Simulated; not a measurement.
Reaction (ligand exchange at a B–C bond): `BCC(O)=S` + NH₃ → `BN` + `CC(O)=S`

Isolated molecules relaxed with PBE0-D4/def2-TZVP; ΔE leaves out vibrations. CBS: MP2 limit from def2 TZ/QZ plus the TZ coupled-cluster correction, frozen cores. This one scheme is used for every species. Functionals use def2-TZVPP. B3LYP here is the variant with VWN-RPA as its local correlation; programs differ in this. Each species was taken in one conformer, which may not be the lowest.

| level | ΔE (kJ/mol) | difference from CCSD(T)/CBS |
| --- | --- | --- |
| PBE0-D4 | -166.2 | -2.1 |
| B3LYP-D4 | -170.9 | -6.8 |
| ωB97M-V | -168.7 | -4.6 |
| PBE | -168.9 | -4.8 |
| SCS-MP2/def2-TZVPP | -168.5 | -4.4 |
| CCSD/def2-TZVPP | -167.2 | -3.1 |
| HF/def2-QZVPP | -174.1 | -10.0 |
| SCS-MP2/def2-QZVPP | -166.9 | -2.8 |
| HF/CBS(def2) | -174.0 | -9.9 |
| MP2/CBS(def2) | -164.7 | -0.6 |
| CCSD(T)/CBS | -164.1 | 0 |

Largest T1 diagnostic among the species: 0.017.

In def2-TZVPP, CCSD(T) changes the Hartree–Fock value by +8.2 kJ/mol (the triples alone add +0.5 kJ/mol) and MP2 changes it by +7.7 kJ/mol. The D4 term adds +4.6 kJ/mol with B3LYP and +2.7 kJ/mol with PBE0; it sums over pairs of atoms, weighted by their polarisabilities, and B3LYP, whose exchange is more repulsive, gets the larger term.

CCSD(T)/CBS has its own doubt, a few kJ/mol and more with outer-core shells, so smaller differences from it don't rank the levels.

Wall times of runs on species here (4 to 10 atoms): PBE0-D4/def2-TZVPP single point (4 runs), 0.46 to 2.6 s each; wB97M-V/def2-TZVPP single point (4 runs), 1.9 to 11 s each; PBE0-D4/def2-TZVP relaxation (4 runs), 2.4 to 34 s each; CCSD(T)/def2-TZVPP single point (4 runs), 1.6 s to 1.8 min each. They ran on 2 to 4 threads of AMD EPYC 7R13 or Arm Neoverse V1 (where recorded). Some hosts were shared, so the times are rough. The program was a development build.
